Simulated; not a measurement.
Reactions of C$_{2}$H$_{6}$F$_{2}$Si, SMILES `C[SiH2]C(F)F`.

Program: an electronic-structure code. Geometries: PBE0-D4/def2-TZVP. ΔE: electronic, gas phase. CBS: MP2 limit from def2 TZ/QZ plus the TZ coupled-cluster correction, frozen cores. This one scheme is used for every species. For Ga, Se, V outer-core shells are correlated without core-valence functions, which leaves a few kJ/mol of doubt a bond. Scalar relativity is left out up to krypton. Each species was taken in one conformer, which may not be the lowest. Close contacts that the SMILES don't draw, and that count in the energies: O···B 1.68 Å in `BCO`.

```csv
reaction,CCSD/CBS(def2) (eV),CCSD(T)/CBS(def2) (eV)
`C[SiH2]C(F)F` + `CSS` → `C[SiH2]SSC` + `FCF`,-0.98,-1.01
`C[SiH2]C(F)F` + `CC[SeH]` → `CC[Se][SiH2]C` + `FCF`,-0.98,-0.99
`C[SiH2]C(F)F` + `BCO` → `BCOC(F)F` + `C[SiH3]`,-0.20,-0.15
`C[SiH2]C(F)F` + `[BH2][GaH2]` → `[BH2][GaH][SiH2]C` + `FCF`,-0.50,-0.51
`C[SiH2]C(F)F` + `CCO` → `CCOC(F)F` + `C[SiH3]`,-0.21,-0.21
`C[SiH2]C(F)F` + `N[SiH3]` → `C[SiH2]N[SiH3]` + `FCF`,-0.95,-0.94
`C[SiH2]C(F)F` + `CCS` → `CCS[SiH2]C` + `FCF`,-0.92,-0.93
`C[SiH2]C(F)F` + `CC(=N)S` → `C/N=C(\C)S` + `FC(F)[SiH3]`,0.80,0.79
`C[SiH2]C(F)F` + `[NH]=[V]([NH2])([OH])[OH]` → `C[N]=[V]([NH2])([OH])[OH]` + `FC(F)[SiH3]`,0.46,0.47
`C[SiH2]C(F)F` + `FCS` → `C[SiH2]SCF` + `FCF`,-0.93,-0.94
```

Largest T1 diagnostic: 0.030, for `[NH]=[V]([NH2])([OH])[OH]`, so its coupled-cluster energy is less sure.

Wall-clock times of runs on species here: PBE0-D4/def2-TZVP vibrational analysis (18 runs), 7 s to 3.2 min each. They ran on 2 to 4 threads of various AMD EPYC, Arm Neoverse and Intel Xeon processors (where recorded), plus one NVIDIA H100 GPU for one of the runs. Some shared hosts and GPUs; development build.
